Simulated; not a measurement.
`C=C([SeH])CN` + `[OH][SnH3]` → `[OH][SnH2][SeH]` + `C=CCN`  (formal exchange of groups at the Se–C bond)

Isolated molecules relaxed with PBE0-D4/def2-TZVP; ΔE leaves out vibrations. CCSD(T)/CBS adds triple-zeta CCSD(T) − MP2 to the extrapolated MP2 energy (def2 sets, frozen cores). def2 core potentials past Kr. For Se, Sn outer-core shells are correlated without core-valence functions, which leaves a few kJ/mol of doubt a bond. Scalar relativity is left out up to krypton. One conformer a species, not always the lowest.

| species | CCSD(T)/CBS(def2) energy (Eh) |
| --- | --- |
| `C=C([SeH])CN` | -2573.74642 |
| `[OH][SnH3]` | -291.59405 |
| `[OH][SnH2][SeH]` | -2692.34473 |
| `C=CCN` | -173.03981 |

**Question.** Work out ΔE.

**Answer.** ΔE = (-2692.34473) + (-173.03981) − (-2573.74642) − (-291.59405) = -0.04407 Eh = -115.7 kJ/mol.

Largest T1 diagnostic among the species: 0.014.

The D4 term adds +7.4 kJ/mol with B3LYP and +3.8 kJ/mol with PBE0; it sums over pairs of atoms, weighted by their polarisabilities, and B3LYP, whose exchange is more repulsive, gets the larger term. In def2-TZVPP, CCSD(T) changes the Hartree–Fock value by +29.7 kJ/mol (the triples alone add +4.4 kJ/mol) and MP2 changes it by +31.8 kJ/mol. From PBE to PBE0 (25 % exact exchange), in def2-TZVPP and without D4, ΔE moves by −5.0 kJ/mol.

B3LYP here is the variant with VWN-RPA as its local correlation; programs differ in this.

Wall times of runs on species here (6 to 12 atoms): PBE0-D4/def2-TZVPP single point (4 runs), 0.8 to 4.7 s each; PBE0-D4/def2-TZVP relaxation (4 runs), 5.5 s to 2.1 min each; PBE0-D4/def2-TZVP vibrational analysis (3 runs), 21 s to 2.2 min each; CCSD(T)/def2-TZVPP single point (4 runs), 9 s to 7.2 min each. They ran on 2 to 4 threads of Arm Neoverse V1 (where recorded). Some hosts were shared, and the program was a development build.
